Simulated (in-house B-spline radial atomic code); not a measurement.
## RPA and G0W0 on LDA exchange-only: neutral moscovium

Configuration [Rn] 5f14 6d10 7s2 7p3, highest spin, mean-field start LDA exchange-only. Computed with an all-electron radial atomic-structure program (B-spline basis): all electrons, scalar-relativistic (spin-free one-electron X2C), finite nucleus, each spin shell either full or empty, empty states to l = 9 with an (l + 1/2)⁻⁴ tail; G0W0 by contour deformation at full frequency.

Without the two-electron picture change, the correlation of inner shells comes somewhat too large for so heavy an element.

Spin-orbit coupling, left out, splits p levels strongly here.

Command:
```bash
python run_gw.py task.json out
```
Settings (radii: box in bohr, nucleus in fm):
```
Z                        115
electrons                115
configuration            [Rn] 5f14 6d10 7s2 7p3
hamiltonian              x2c
method                   lda,
lmax                     9
rms_radius               6.10357
spin_polarised           True
box_radius               40
intervals                71
```

Run time, properties included: 33 s on 1 thread of Arm Neoverse N1, on a shared host.

Energies (hartree):

| term | value |
| --- | --- |
| mean-field total | -50526.29397 |
| Hartree-Fock functional on these orbitals | -50550.11275 |
| direct second order | -12.859 |
| second-order exchange | 3.069 |
| SOSEX correction | 2.9048 |

Question: What is the RPA correlation energy, and what remains with SOSEX?

Answer: RPA gives -11.293 hartree (-2.67 eV per electron); RPA + SOSEX gives -8.3877, and the second-order doubles -9.7902 hartree (no singles). RPA lacks exchange-type terms and so overcorrelates at short range.

Quasi-particle levels (eV):

| level | occupied | mean field | Σx - vxc | Σc | QP weight | G0W0 |
| --- | --- | --- | --- | --- | --- | --- |
| 7p up | yes | -4.331 | -3.92 | ? | ? | ? |
| 7p down | no | -1.919 | 2.95 | -2.26 | 0.871 | -1.230 |

G0W0 = mean field + (Σx - vxc) + Σc, with Σc (partial-wave tail included) taken at the quasi-particle energy. Only the outer levels were computed. Levels of low weight are left out.

Question: Where does G0W0 put 7p up?

Answer: At -8.017 eV, with Σc = 0.23 eV and a quasi-particle weight of 0.659.
